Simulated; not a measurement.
Q: Calculated with a radial shooting solver on a logarithmic mesh with Libxc functionals: scalar-relativistic Kohn-Sham, LB94 model potential, spin-polarised, spherical densities, finite nucleus; open shells are filled with parallel spins first (spin-orbit coupling, left out, can overturn this in heavy ions); Fermi nuclear charge, rms radius of each element as measured or else 0.836 A^(1/3) + 0.57 fm. Response by self-consistent Sternheimer equations with the Hartree and adiabatic LDA kernel, the relativistic mass of each level held fixed and spin-orbit coupling left out. For heavy and open-shell atoms this level of theory can miss by tens of per cent. Rank Hs2+, Hs3+, Hs+, Hs6+, Hs5+, Hs4+, Hs (NIST ground configurations) by static dipole polarisability, largest first.

A: Hs 38.68, Hs+ 25.44, Hs2+ 17.11, Hs3+ 12.51, Hs4+ 7.045, Hs5+ 5.070, Hs6+ 3.726 bohr^3.

Run times: 7 timed runs behind this took 2 to 5 s of wall time each (median 2.1 s), on one thread (processor not recorded).
